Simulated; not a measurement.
`C=C(O)[Se][GaH2]` + H₂S → `C=C(O)S` + `[GaH2][SeH]`  (substitution at a C–Se bond)

Calculated with an electronic-structure code (gas phase, PBE0-D4/def2-TZVP geometries, no zero-point term in ΔE). CCSD(T)/CBS adds triple-zeta CCSD(T) − MP2 to the extrapolated MP2 energy (def2 sets, frozen cores). This one scheme is used for every species. DFT in def2-TZVPP. B3LYP here is the variant with VWN-RPA as its local correlation; programs differ in this. For Ga, Se outer-core shells are correlated without core-valence functions, which leaves a few kJ/mol of doubt a bond. Scalar relativity is left out up to krypton. One conformer a species, not always the lowest. Close contacts that the SMILES don't draw, and that count in the energies: Ga···O 2.18 Å in `C=C(O)[Se][GaH2]`.

(1) Is it downhill or uphill in electronic energy at CCSD(T)/CBS, and by how much? (Estimate.)

(2) What do these levels give: PBE0-D4, B3LYP-D4, B2PLYP, PBE, r2SCAN, PBE0, HF/def2-TZVPP, MP2/def2-TZVPP, SCS-MP2/def2-TZVPP, CCSD(T)/def2-TZVPP, MP2/CBS(def2), CCSD/CBS(def2)? (An estimate is asked.)

Largest T1 diagnostic among the species: 0.012.

## Answers

(1) The program gave: Nearly level: ΔE = +0.01 eV.

(2) Computed: PBE0-D4 -0.07, B3LYP-D4 -0.06, B2PLYP -0.06, PBE -0.16, r2SCAN -0.07, PBE0 -0.12, HF/def2-TZVPP -0.13, MP2/def2-TZVPP 0.10, SCS-MP2/def2-TZVPP 0.07, CCSD(T)/def2-TZVPP 0.06, MP2/CBS(def2) 0.05, CCSD/CBS(def2) -0.01 eV.

In def2-TZVPP, CCSD(T) changes the Hartree–Fock value by +0.18 eV (the triples alone add +0.02 eV) and MP2 changes it by +0.23 eV. The D4 term adds +0.10 eV with B3LYP and +0.05 eV with PBE0; it sums over pairs of atoms, weighted by their polarisabilities, and B3LYP, whose exchange is more repulsive, gets the larger term.

Wall-clock times of runs on species here (3 to 10 atoms): PBE0-D4/def2-TZVPP single point (4 runs), 0.25 to 8.5 s each on 2 threads; B3LYP-D4/def2-TZVPP single point (4 runs), 0.25 to 15 s each on 2 threads; PBE0-D4/def2-TZVP relaxation (4 runs), 0.6 to 62 s each on 2 threads, plus one NVIDIA H100 GPU for one of the runs; PBE0-D4/def2-TZVP vibrational analysis (3 runs), 2.9 s to 1.7 min each on 2 threads. They ran on AMD EPYC 7R13 or Arm Neoverse V1 (where recorded). Some hosts and some GPUs were shared, so the times are rough. The program was a development build.
